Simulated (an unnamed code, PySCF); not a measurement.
Reaction R1 + R2 → P1 + P2, each structure at its B3LYP-D3(BJ)/def2-TZVP stationary point, reached from a drawn start (curvature not checked).
P1: CH3 (SMILES [CH3]), charge 0, multiplicity 2.
R1: C6H5 (SMILES [c]1ccccc1), charge 0, multiplicity 2.
P2: C6H6 (SMILES c1ccccc1), charge 0, multiplicity 1.
R2, CH4 (SMILES C) (charge 0, multiplicity 1):
| atom | x (Å) | y (Å) | z (Å) |
|---|---|---|---|
| C | 0.0000 | 0.0000 | 0.0000 |
| H | 0.6289 | 0.6289 | 0.6289 |
| H | -0.6289 | -0.6289 | 0.6289 |
| H | 0.6289 | -0.6289 | -0.6289 |
| H | -0.6289 | 0.6289 | -0.6289 |

| level | reaction energy (eV) | cost |
|---|---|---|
| PBE/def2-TZVPP | -0.189 | ×1 |
| PBE-D4/def2-TZVPP | -0.202 | ×1 |
| BLYP-D3(BJ)/def2-TZVPP | -0.237 | ×1 |
| revPBE-D3(BJ)/def2-TZVPP | -0.222 | ×1 |
| r2SCAN-D3(BJ)/def2-TZVPP | -0.251 | ×2 |
| B3LYP/def2-TZVPP | -0.271 | ×1 |
| B3LYP-D4/def2-TZVPP | -0.291 | ×1 |
| PBE0/def2-TZVPP | -0.261 | ×1 |
| PBE0-D3(BJ)/def2-TZVPP | -0.272 | ×1 |
| BHLYP/def2-TZVPP | -0.345 | ×1 |
| BHLYP-D4/def2-TZVPP | -0.358 | ×1 |
| CAM-B3LYP-D3(BJ)/def2-TZVPP | -0.308 | ×2 |
| wB97X-V/def2-TZVPP | -0.292 | ×3 |
| wB97M-V/def2-TZVPP | -0.317 | ×3 |
| MP2/cc-pVDZ | -1.301 | - |
| MP2/cc-pVTZ | -1.365 | - |
| SCS-MP2/cc-pVDZ | -1.271 | - |
| SCS-MP2/cc-pVQZ | -1.382 | - |
| CCSD/cc-pVDZ | -0.387 | - |
| MP2/CBS(cc-pVTZ, cc-pVQZ) + ΔCCSD(T)/cc-pVTZ | -0.423 | ×200* |

P less R. No zero-point or thermal terms; singlets are restricted closed shells; open shells are unrestricted.

Correlated levels freeze the cores. CBS: X⁻³ extrapolation of the correlation energy, Hartree–Fock from the larger set.

Doubts at one or more of the structures used: a spin-contaminated determinant (MP2/cc-pVDZ, MP2/cc-pVTZ, SCS-MP2/cc-pVDZ, SCS-MP2/cc-pVQZ, CCSD/cc-pVDZ, MP2/CBS(cc-pVTZ, cc-pVQZ) + ΔCCSD(T)/cc-pVTZ).

Programs: the unnamed code with Gaussian orbitals; PySCF for the D3/D4 terms. All values are computed, each at the level named.

Costs are rough ratios of core time to PBE/def2-TZVPP (about 24 s over the structures, on one shared machine); a dash marks a level with no comparable run of its own. A star marks coupled-cluster runs past 200 virtual orbitals, where the program's memory plan changes under this machine's limit, so their costs aren't comparable with smaller runs.
